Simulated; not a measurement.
Consider the ligand exchange at the Sn–S bond: `[F][SnH]([SH])[Cl]` + `OC(F)(F)F` → `[F][SnH]([Cl])[O]C(F)(F)F` + H₂S.

Isolated molecules relaxed with PBE0-D4/def2-TZVP; ΔE leaves out vibrations. CCSD(T)/CBS is the MP2 limit (def2-TZVPP, def2-QZVPP) plus CCSD(T) − MP2 in def2-TZVPP, frozen cores. This one scheme is used for every species. def2 core potentials past Kr. For Sn outer-core shells are correlated without core-valence functions, which leaves a few kJ/mol of doubt a bond. One conformer a species, not always the lowest.

```
                    species  CCSD(T)/CBS(def2) energy (Eh)
       `[F][SnH]([SH])[Cl]`                    -1172.67563
                `OC(F)(F)F`                     -413.21409
`[F][SnH]([Cl])[O]C(F)(F)F`                    -1186.90418
                        H₂S                     -398.97279
```

Problem. Work out ΔE.

Solution. ΔE = (-1186.90418) + (-398.97279) − (-1172.67563) − (-413.21409) = 0.01275 Eh = +0.35 eV.

Largest T1 diagnostic among the species: 0.013.

The D4 term adds −0.04 eV with B3LYP and −0.03 eV with PBE0; it sums over pairs of atoms, weighted by their polarisabilities, and B3LYP, whose exchange is more repulsive, gets the larger term.

B3LYP here is the variant with VWN-RPA as its local correlation; programs differ in this.

Wall times of runs on species here (3 to 9 atoms): PBE0-D4/def2-TZVPP single point (4 runs), 0.25 to 3.1 s each on 2 threads, plus one NVIDIA H100 GPU for one of the runs; PBE0-D4/def2-TZVP vibrational analysis (3 runs), 2.9 to 89 s each on 2 threads. The processor was AMD EPYC 7R13 (where recorded). Some hosts and some GPUs were shared, so the times are rough. The program was a development build.
